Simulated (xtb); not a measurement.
Cl2F4Ga2, singlet, at a GFN2-xTB geometry (such geometries of metal compounds can be far from the true shape); GFN2-xTB (xtb).

Here is a job for xtb.
```
$ xtb mol.xyz --gfn 2 --json

# file mol.xyz
8

Ga     1.48853593    -0.00140692    -0.00941002
Ga    -1.48853593     0.00140692     0.00941002
Cl     0.00163966     1.67292292     0.00924832
F      2.46114585    -0.02111287     1.43230365
F      2.44287632     0.01647775    -1.46330522
Cl    -0.00163966    -1.67292292    -0.00924832
F     -2.44285519     0.00508666     1.46342443
F     -2.46116699    -0.00045154    -1.43242286
```

Task: Write the output that xtb gives for this input, abridged.

Result: 
```
   ID    Z sym.   atoms
    1   31 Ga     1, 2
    2   17 Cl     3, 6
    3    9 F      4, 5, 7, 8

           -------------------------------------------------
          |                Calculation Setup                |
           -------------------------------------------------

molecular fragmentation (1/2 indicates fragments):
11111112
# atoms in fragment 1/2:     7     1
 fragment masses (1/2) :      267.35       19.00
CMA distance (Bohr)    :   5.764
constraining FC (au)   :  0.0500

           -------------------------------------------------
          |                 G F N 2 - x T B                 |
           -------------------------------------------------

          ...................................................
          :                      SETUP                      :
          :.................................................:
          :  # basis functions                  56          :
          :  # atomic orbitals                  52          :
          :  # shells                           20          :
          :  # electrons                        48          :
          :  max. iterations                   250          :
          :  Hamiltonian                  GFN2-xTB          :
          :  restarted?                      false          :
          :  GBSA solvation                  false          :
          :  PC potential                    false          :
          :  electronic temp.          300.0000000     K    :
          :  accuracy                    1.0000000          :
          :  -> integral cutoff          0.2500000E+02      :
          :  -> integral neglect         0.1000000E-07      :
          :  -> SCF convergence          0.1000000E-05 Eh   :
          :  -> wf. convergence          0.1000000E-03 e    :
          :  Broyden damping             0.4000000          :
          :  net charge                          0          :
          :  unpaired electrons                  0          :
          ...................................................

 iter      E             dE          RMSdq      gap      omega  full diag
   1    -30.7277031 -0.307277E+02  0.140E+01    6.95       0.0  T
   2    -30.8402045 -0.112501E+00  0.124E+01    5.92       1.0  T
   3    -30.8414607 -0.125617E-02  0.386E+00    6.15       1.0  T
   4    -30.8427528 -0.129209E-02  0.554E-01    5.99       1.0  T
   5    -30.8427909 -0.381722E-04  0.470E-01    6.10       1.0  T
   6    -30.8429849 -0.193951E-03  0.101E-01    6.06       1.0  T
   7    -30.8429927 -0.785792E-05  0.666E-02    6.07       1.0  T
   8    -30.8430009 -0.813334E-05  0.673E-02    6.07       1.0  T
   9    -30.8430021 -0.124106E-05  0.118E-02    6.07       3.0  T
  10    -30.8430026 -0.515352E-06  0.238E-03    6.07      14.8  T
  11    -30.8430026 -0.192881E-07  0.476E-04    6.07      74.2  T
  12    -30.8430026 -0.106693E-08  0.250E-04    6.07     141.4  T

   *** convergence criteria satisfied after 12 iterations ***

         :::::::::::::::::::::::::::::::::::::::::::::::::::::
         ::                     SUMMARY                     ::
         :::::::::::::::::::::::::::::::::::::::::::::::::::::
         :: total energy             -30.823792979878 Eh    ::
         :: gradient norm              0.000012503144 Eh/a0 ::
         :: HOMO-LUMO gap              6.071354564901 eV    ::
         ::.................................................::
         :: SCC energy               -30.842994277369 Eh    ::
         :: -> isotropic ES            0.108650684314 Eh    ::
         :: -> anisotropic ES          0.006477403439 Eh    ::
         :: -> anisotropic XC         -0.001592887475 Eh    ::
         :: -> dispersion             -0.008303343094 Eh    ::
         :: repulsion energy           0.019201297491 Eh    ::
         :: add. restraining           0.000000000000 Eh    ::
         :: total charge              -0.000000000000 e     ::
         :::::::::::::::::::::::::::::::::::::::::::::::::::::

[...]
        20        2.0000           -0.5334950             -14.5171
        21        2.0000           -0.5312204             -14.4552
        22        2.0000           -0.5310933             -14.4518
        23        2.0000           -0.5309252             -14.4472
        24        2.0000           -0.5308592             -14.4454 (HOMO)
        25                         -0.3077411              -8.3741 (LUMO)
        26                         -0.2982147              -8.1148
        27                         -0.1287681              -3.5040
        28                         -0.1148202              -3.1244
        29                         -0.1127063              -3.0669
        30                         -0.1122345              -3.0541
        31                         -0.0984760              -2.6797
        32                         -0.0945195              -2.5720
        33                         -0.0920058              -2.5036
        34                         -0.0918571              -2.4996
        35                         -0.0856387              -2.3303
       ...                                ...                  ...
        52                          1.3948820              37.9567
      -------------------------------------------------------------
                  HL-Gap            0.2231182 Eh            6.0714 eV
             Fermi-level           -0.4193002 Eh          -11.4097 eV

     #   Z          covCN         q      C6AA      α(0)
     1  31 Ga       3.457     0.212   213.357    32.757
     2  31 Ga       3.457     0.212   213.357    32.757
     3  17 Cl       1.569     0.166    94.371    14.862
     4   9 F        0.693    -0.189    11.137     3.940
     5   9 F        0.693    -0.189    11.137     3.940
     6  17 Cl       1.569     0.166    94.371    14.862
     7   9 F        0.693    -0.189    11.137     3.940
     8   9 F        0.693    -0.189    11.137     3.940

 Mol. C6AA /au·bohr⁶  :       3653.449062
 Mol. C8AA /au·bohr⁸  :     231093.180361
 Mol. α(0) /au        :        110.998517

Wiberg/Mayer (AO) data.
largest (>0.10) Wiberg bond orders for each atom

 ---------------------------------------------------------------------------
     #   Z sym  total        # sym  WBO       # sym  WBO       # sym  WBO
 ---------------------------------------------------------------------------
     1  31 Ga   3.851 --     4 F    1.163     5 F    1.163     6 Cl   0.726
                             3 Cl   0.726
     2  31 Ga   3.851 --     8 F    1.163     7 F    1.163     3 Cl   0.726
                             6 Cl   0.726
     3  17 Cl   1.873 --     2 Ga   0.726     1 Ga   0.726     6 Cl   0.163
     4   9 F    1.370 --     1 Ga   1.163
     5   9 F    1.370 --     1 Ga   1.163
     6  17 Cl   1.873 --     1 Ga   0.726     2 Ga   0.726     3 Cl   0.163
     7   9 F    1.370 --     2 Ga   1.163
     8   9 F    1.370 --     2 Ga   1.163
 ---------------------------------------------------------------------------

Topologies differ in total number of bonds
Writing topology from bond orders to xtbtopo.mol

molecular dipole:
                 x           y           z       tot (Debye)
 q only:        0.000      -0.000      -0.000
   full:        0.000      -0.000      -0.000       0.000
molecular quadrupole (traceless):
                xx          xy          yy          xz          yz          zz
 q only:      -11.720       0.023      12.601       0.069       0.074      -0.881
  q+dip:      -21.917       0.040      20.113       0.150       0.101       1.804
   full:      -17.558       0.037      20.667       0.091       0.131      -3.109

           -------------------------------------------------
          | TOTAL ENERGY              -30.823792979878 Eh   |
          | GRADIENT NORM               0.000012503144 Eh/α |
          | HOMO-LUMO GAP               6.071354564901 eV   |
           -------------------------------------------------

normal termination of xtb
```
